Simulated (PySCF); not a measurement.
Choosing a molecule for a target property.

Species are written as SMILES; each is one conformer at its optimised geometry, gas phase (atoms past krypton carry core potentials, spin–orbit coupling is left out); the electronic structure was computed with PySCF and density fitting.

Dipoles, sizes and rotational constants follow the conformer. The torsions of the flexible species, by atom-mapped SMILES:
- `[O:1]=[C:2]([F:3])[c:4]1[cH:5][c:6]2[cH:7][cH:8][cH:9][cH:10][c:11]2[o:12]1`: O1–C2–C4–C5 -179°

Task: Wanted: HOMO energy between -10 eV and -8 eV (CAM-B3LYP/def2-SVPD) and HOMO–LUMO gap below 8 eV (CAM-B3LYP/def2-SVPD), at PBE0-D3(BJ)/def2-SVP geometries. Which candidate meets both?
A. `[H][In]([H])([H])<-[SH2]`
B. `N#[N]->[Ru+2]1234(<-[C-]#[O+])(<-[C-]#[O+])<-[cH]5[cH]->1[cH]->2[cH-]->3[cH]->45`
C. `[PH3]->[Ni+]1234([I])<-[cH]5[cH]->1[cH]->2[cH-]->3[cH]->45`
D. `c1c2c(oc1C(=O)F)cccc2`

Result: D. Computed values:
```
                                                                         species  HOMO energy  HOMO–LUMO gap
N#[N]->[Ru+2]1234(<-[C-]#[O+])(<-[C-]#[O+])<-[cH]5[cH]->1[cH]->2[cH-]->3[cH]->45    -13.35 eV        8.51 eV
                                                        [H][In]([H])([H])<-[SH2]     -9.00 eV        8.89 eV
                                                           c1c2c(oc1C(=O)F)cccc2     -8.41 eV        7.13 eV
                      [PH3]->[Ni+]1234([I])<-[cH]5[cH]->1[cH]->2[cH-]->3[cH]->45     -6.97 eV        5.74 eV
```

Task: Wanted: lowest triplet excitation (Tamm–Dancoff) above 3.3 eV (TDA CAM-B3LYP/def2-SVPD) and lowest singlet excitation below 5 eV (TDDFT CAM-B3LYP/def2-SVPD), at PBE0-D3(BJ)/def2-SVP geometries. Which candidate meets both?
A. `N#[N]->[Ru+2]1234(<-[C-]#[O+])(<-[C-]#[O+])<-[cH]5[cH]->1[cH]->2[cH-]->3[cH]->45`
B. `[PH3]->[Ni+]1234([I])<-[cH]5[cH]->1[cH]->2[cH-]->3[cH]->45`
C. `[H][In]([H])([H])<-[SH2]`
D. `c1c2c(oc1C(=O)F)cccc2`

Result: A. Computed values:
```
                                                                         species  lowest triplet excitation (Tamm–Dancoff)  lowest singlet excitation
                      [PH3]->[Ni+]1234([I])<-[cH]5[cH]->1[cH]->2[cH-]->3[cH]->45                                   0.51 eV                    1.20 eV
                                                           c1c2c(oc1C(=O)F)cccc2                                   3.07 eV                    4.73 eV
N#[N]->[Ru+2]1234(<-[C-]#[O+])(<-[C-]#[O+])<-[cH]5[cH]->1[cH]->2[cH-]->3[cH]->45                                   3.58 eV                    4.03 eV
                                                        [H][In]([H])([H])<-[SH2]                                   5.38 eV                    5.79 eV
```

Run times: 4 timed runs behind this (TDDFT CAM-B3LYP/def2-SVPD; inputs of 7 to 17 atoms) needed 50 s to 29 min of wall time each, on one thread of various AMD EPYC, Arm Neoverse and Intel Xeon processors (where recorded). Some hosts were shared, so the times are rough.
